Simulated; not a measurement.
Q: The table gives one normalised radial function P(r) = r R(r) (large component) of Rn71+ in [Ne] 3s2 3p3 (r in bohr). All-electron calculation, Dirac Kohn-Sham, LB94 model potential, spin-unpolarised, spherical densities, finite nucleus; open shells fill j = l - 1/2 first; Fermi nuclear charge, rms radius 5.6915 fm. Program: a radial shooting solver on a logarithmic mesh with Libxc functionals.

r	P
0.001905	0.2613
0.002365	0.3283
0.002911	0.4114
0.003613	0.5225
0.004485	0.6664
0.005566	0.8515
0.006908	1.0876
0.008573	1.3838
0.01064	1.7467
0.0131	2.1592
0.01626	2.6413
0.02018	3.1477
0.02504	3.6230
0.03108	3.9867
0.03858	4.1423
0.04788	4.0033
0.05895	3.5558
0.07316	2.8137
0.0908	1.9342
0.1127	1.1163
0.1399	0.5191
0.1736	0.1847
0.2154	0.0471
0.2652	0.0086
0.3292	0.0009
0.4086	0.0000
0.5071	0.0000

Which n and l does it have? It may be an empty orbital.

A: n = 2, l = 1: the number of nodes gives n - l - 1 = 0, the rise at small r points to l (for j = l - 1/2 the large component starts outside the nucleus as r^gamma with gamma = sqrt(l^2 - (Z/c)^2) = 0.78 and the r^(l+1) term takes over further out; the orbital of l - 1 with the same j starts with the same power, but with a larger coefficient, and does not steepen), and the extent must fit the shell. The curve is that of 2p1/2; the two j differ most near the nucleus, where j = l - 1/2 has the larger amplitude, and in heavy atoms j = l - 1/2 is also the more compact. 2p1/2: eigenvalue -23504 eV, 0 radial nodes, <r> = 0.0504 bohr, 90 % of the charge inside 0.0845 bohr.

The run behind this took 0.07 s of wall time on one thread (processor not recorded).
